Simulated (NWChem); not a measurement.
```
           SMILES   formula  geometry optimised at
-  --------------  --------  ---------------------
A          C=CCCO     C4H8O    PBE-D3(BJ)/def2-SVP
B  C[C](=O)[GeH3]   C2H6GeO          PBE0/def2-SVP
C       C=CB(F)CF   C3H5BF2          PBE0/def2-SVP
D     O[SiH](F)Br  SiH2OBrF    PBE-D3(BJ)/def2-SVP
```

Question: Rank by dipole moment, lowest first, as NWChem gives it at PBE0/6-31G*. Flexible species stand in one conformer each, which need not be the lowest.

Answer: D (1.13 D), A (1.54 D), B (2.37 D), C (2.79 D)
